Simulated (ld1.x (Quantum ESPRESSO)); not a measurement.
# Building the RRKJ potential for lead (BP86, scalar-relativistic).

Pb (Z = 82), norm-conserving RRKJ (Kleinman–Bylander form), made with ld1.x (Quantum ESPRESSO) 7.5 (BP86, scalar-relativistic). Core [Kr] 4d10 4f14 5s2, reference 5p6 5d10 6s2 6p1.5 (charge +0.5). Waves: 5p (bound): rc 1.68 bohr; 5d (bound): rc 1.62 bohr; 6s (bound): rc 2.10 bohr. Local part: the s channel. Core correction: a·sin(br)/r model core inside 1.35 bohr.

Occupied shells without a wave of their own: 6p. They enter only through the test configuration that unscreens the potential, and ld1.x also counts them in the model core charge.

Problem. Estimate the cutoffs (Ry, on a coarse ladder) from which the occupation-weighted sum of valence levels, in a spherical-Bessel basis at the reference potential, stays within 10 and 1 mRy of its value at 400 Ry.

Solution. 50 Ry and 60 Ry.

Problem. Does the potential have ghost states?

Solution. No extra level below or beside the all-electron valence levels (p, d, s, f tested).

Problem. Which valence shell sets the plane-wave cutoff?

Solution. 5d: its level needs 50 Ry to come within 1 mRy, against 40 Ry for 5p.

Problem. Tests: 5p6 5d10 6s2 6p2; 5p6 5d10 6s2 6p1; 5p6 5d10 6s2 6p0; 5p6 5d10 6s0 6p0; 5p6 5d9 6s2 6p2; 5p6 5d10 6s0 6p4; 5p6 5d10 6s1 6p2. Which has the largest error in its energy relative to the reference configuration, and how large is it?

Solution. 5p6 5d10 6s0 6p4, with -3802 meV (all-electron minus pseudo) on +15.29 eV.

ld1.x takes every shell without a wave as core, so the model core holds the 6p electrons as well and exchange and correlation see them twice. This cancels in the reference configuration, but the file is broken for other ones, and its errors say nothing about a proper core correction.

Time and hardware: the calculation behind this took 1.7 s of wall time on one thread (processor not recorded).
